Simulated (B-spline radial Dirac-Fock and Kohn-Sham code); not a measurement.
Dipole and non-dipole photoemission parameters of Es³⁺ 3p1/2

System: the Es³⁺ ion, configuration [Rn] 5f10; threshold 6598.9 eV (orbital energy of the model). The computed values come from a radial B-spline solver: Dirac-Hartree-Slater photoionisation with a Latter tail; cross sections with all multipoles, angular parameters from the dipole term and its interference with E2.

Input file task.json (cfg lists n, l and occupation; rrms is the nuclear radius in fm):

```json
{"items": [{
  "Z": 99,
  "q": 3,
  "cfg": [[1, 0, 2], [2, 0, 2], [2, 1, 6], [3, 0, 2], [3, 1, 6], [3, 2, 10], [4, 0, 2], [4, 1, 6], [4, 2, 10], [4, 3, 14], [5, 0, 2], [5, 1, 6], [5, 2, 10], [5, 3, 10], [6, 0, 2], [6, 1, 6]],
  "A": 252,
  "rrms": 5.8505,
  "do": "xps",
  "hv": [59.2, 60, 66.5, 66.9, 80.3, 100, 105.0, 254.0, 385.0, 389.0, 600, 652.0, 1030.0, 2000, 2640.0, 2830.0, 2880.0, 2890.0, 3850.0, 4000, 4100.0, 4830.0, 5330.0, 5414.7, 6790.0, 7270.0, 8047.8, 8430.0, 8770.0, 12000]
}]}
```

Command: `python xray2_run.py task.json out`

| hν (eV) | σ (kb) | β | γ | δ |
| --- | --- | --- | --- | --- |
| 6790 | 13.6 | 0.615 | 0.434 | 0.364 |
| 7270 | ? | ? | ? | ? |
| 8047.8 | 11.2 | 1.289 | 0.601 | 0.057 |
| 8430 | 10.6 | 1.355 | 0.479 | 0.035 |
| 8770 | 10.1 | 1.398 | 0.384 | 0.022 |
| 12000 | 6.25 | 1.558 | 0.033 | -0.006 |

Question: Give the values at 7270 eV.

Answer: σ = 12.7 kb, β = 1.044, γ = 0.808, δ = 0.164.
